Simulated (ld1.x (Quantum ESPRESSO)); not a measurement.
# Building the TM potential for bromine (Br) (PBEsol, scalar-relativistic).

bromine, norm-conserving Troullier–Martins (Kleinman–Bylander form), made with ld1.x (Quantum ESPRESSO) 7.5 (PBEsol, scalar-relativistic). Core [Ar], reference 3d10 4s2 4p5. Waves: 4s (bound): rc 1.50 bohr; 3d (bound): rc 1.00 bohr; 4p (bound): rc 1.25 bohr. Local part: the p channel. Core correction: a·sin(br)/r model core, default radius (core density twice the valence density).

All-electron outer shells of the reference configuration (PBEsol, scalar-relativistic, ld1.x):

```
shell  level (eV)  outermost node (bohr)  outermost maximum (bohr)
   3s     -237.63                   0.23                      0.48
   3p     -173.26                   0.21                      0.48
   3d      -66.71                      –                      0.43
   4s      -20.13                   0.67                      1.41
   4p       -7.85                   0.70                      1.66
```

Problem. Does the generator finish with these settings?

Solution. Yes, a potential is produced.

Problem. Estimate the cutoffs (Ry, on a coarse ladder) from which the occupation-weighted sum of valence levels, in a spherical-Bessel basis at the reference potential, stays within 10 and 1 mRy of its value at 400 Ry.

Solution. 300 Ry and over 300 Ry.

Problem. Does the potential have ghost states?

Solution. Ghost state, extra bound levels that the all-electron valence spectrum of the same l lacks: s at -4909.4 eV. A true bound ghost makes a file unfit for plane-wave use.

Problem. Which valence shell sets the plane-wave cutoff?

Solution. 3d: its level needs 300 Ry to come within 1 mRy, against 90 Ry for 4p.

Problem. Tests: 3d10 4s2 4p4; 3d10 4s2 4p3; 3d10 4s2 4p2; 3d9 4s2 4p6; 3d10 4s2 4p1; 3d10 4s2 4p5.3; 3d10 4s1 4p6. Which has the largest error in its energy relative to the reference configuration, and how large is it?

Solution. 3d9 4s2 4p6, with -917 meV (all-electron minus pseudo) on +64.31 eV.

Run time: the run behind this took 1.7 s on one thread (processor not recorded).
